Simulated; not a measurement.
Reactions of CH₄O₂SSi, SMILES `O=C[SiH](O)S`.

Calculated with an electronic-structure code (gas phase, PBE0-D4/def2-TZVP geometries, no zero-point term in ΔE). CCSD(T)/CBS is the MP2 limit (def2-TZVPP, def2-QZVPP) plus CCSD(T) − MP2 in def2-TZVPP, frozen cores. This one scheme is used for every species. DFT in def2-TZVPP. Elements past krypton have def2 core potentials. For Ga, In, Ti outer-core shells are correlated without core-valence functions, which leaves a few kJ/mol of doubt a bond. Scalar relativity is left out up to krypton. One conformer a species, not always the lowest. Close contacts that the SMILES don't draw, and that count in the energies: S···B 2.13 Å in `CB[SiH](O)S`.

| reaction | ωB97X-V (kJ/mol) |
| --- | --- |
| `O=C[SiH](O)S` + `OCF` → `O=COCF` + `O[SiH2]S` | -46 |
| `O=C[SiH](O)S` + `[SH][GaH2]` → `O=C[S][GaH2]` + `O[SiH2]S` | -6 |
| `O=C[SiH](O)S` + `[CH3][Ti]([Cl])([Cl])[Cl]` → `C[SiH](S)C=O` + `[OH][Ti]([Cl])([Cl])[Cl]` | -53 |
| `O=C[SiH](O)S` + SiH₄ → `O[SiH]([SiH3])S` + `C=O` | -2 |
| `O=C[SiH](O)S` + `COBS` → `CO[SiH](O)C=O` + `SBS` | 8 |
| `O=C[SiH](O)S` + `C[BH][InH2]` → `CB[SiH](O)S` + `O=[CH][InH2]` | 34 |

Task: Give the CCSD(T)/CBS values in the same order. (Best estimate.)

Result: the program gave: -36, -7, -44, -2, 7, 34 kJ/mol.

Largest T1 diagnostic: 0.024, for `[OH][Ti]([Cl])([Cl])[Cl]`.

Wall times of runs on species here (4 to 12 atoms): PBE0-D4/def2-TZVPP single point (18 runs), 0.35 to 4.7 s each; PBE0-D4/def2-TZVP vibrational analysis (13 runs), 4 s to 2.3 min each. They ran on 2 to 4 threads of various AMD EPYC, Arm Neoverse and Intel Xeon processors (where recorded). Some hosts were shared with other jobs. The program was a development build.
